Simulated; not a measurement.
All-electron atom: Hs XI in [Rn] 5f12.

Method: Dirac Kohn-Sham, PBE, spin-unpolarised, spherical densities, finite nucleus; open shells fill j = l - 1/2 first; Fermi nuclear charge, rms radius 5.97 fm (estimated from 0.836 A^(1/3) + 0.57 fm); computed with a radial shooting solver on a logarithmic mesh with Libxc functionals.

Energy parts (eV):
total: -1165599.95
kinetic: 1600624.73
electron-nucleus: -3153826.13
Hartree: 405196.59
exchange-correlation: -17595.14

Orbitals (lengths in bohr, moments of r in powers of bohr):
1s1/2: occ. 2; eigenvalue (eV) -173634.1; <r^4> 7.873e-08
2s1/2: occ. 2; eigenvalue (eV) -34784.35; <r^4> 9.693e-06
2p1/2: occ. 2; eigenvalue (eV) -33835.34; <r^4> 5.157e-06
2p3/2: occ. 4; eigenvalue (eV) -25003.70; <r^4> 0.00001385
3s1/2: occ. 2; eigenvalue (eV) -9335.712; <r^4> 0.0003470
3p1/2: occ. 2; eigenvalue (eV) -8876.971; <r^4> 0.0002824
3p3/2: occ. 4; eigenvalue (eV) -6759.724; <r^4> 0.0005760
3d3/2: occ. 4; eigenvalue (eV) -6039.992; <r^4> 0.0003494
3d5/2: occ. 6; eigenvalue (eV) -5661.708; <r^4> 0.0004207
4s1/2: occ. 2; eigenvalue (eV) -2720.190; <r^4> 0.006574
4p1/2: occ. 2; eigenvalue (eV) -2498.763; <r^4> 0.006387
4p3/2: occ. 4; eigenvalue (eV) -1904.361; <r^4> 0.01184
4d3/2: occ. 4; eigenvalue (eV) -1558.369; <r^4> 0.01138
4d5/2: occ. 6; eigenvalue (eV) -1458.666; <r^4> 0.01326
4f5/2: occ. 6; eigenvalue (eV) -1003.700; <r^4> 0.01124
4f7/2: occ. 8; eigenvalue (eV) -974.8152; <r^4> 0.01207
5s1/2: occ. 2; eigenvalue (eV) -792.7745; <r^4> 0.09817
5p1/2: occ. 2; eigenvalue (eV) -696.0040; <r^4> 0.1087
5p3/2: occ. 4; eigenvalue (eV) -530.2463; <r^4> 0.2003
5d3/2: occ. 4; eigenvalue (eV) -388.5423; <r^4> 0.2725
5d5/2: occ. 6; eigenvalue (eV) -364.3186; <r^4> 0.3195
6s1/2: occ. 2; eigenvalue (eV) -251.9945; <r^4> 1.620
6p1/2: occ. 2; eigenvalue (eV) -217.2900; <r^4> 2.087
5f5/2: occ. 6; eigenvalue (eV) -198.9066; <r^4> 0.7076
5f7/2: occ. 6; eigenvalue (eV) -193.9934; <r^4> 0.7670
6p3/2: occ. 4; eigenvalue (eV) -180.0159; <r^4> 3.807

The highest occupied level is 6p3/2 at -180.02 eV. The density falls to 0.001 e/bohr^3 at r = 2.48 bohr. For comparison, the ionisation energy in NIST's Atomic Spectra Database is 206 eV (theoretical). In exact Kohn-Sham theory the highest level is minus the ionisation energy, but local and semilocal functionals leave it too shallow, through self-interaction and a potential that decays too fast; potentials with the right tail come closer. The electron density at the nucleus is 2.46e+07 e/bohr^3. Summed over all electrons, <r^2> = 29.49 bohr^2, which gives a Langevin (diamagnetic) susceptibility term of -23.4 x 10^-6 cm^3/mol.

Beside tabulated values, note that spin-unpolarised runs miss the spin-polarisation part of the exchange energy of open shells.

Cost: the calculation behind this took 0.24 s of wall time on one thread (processor not recorded).
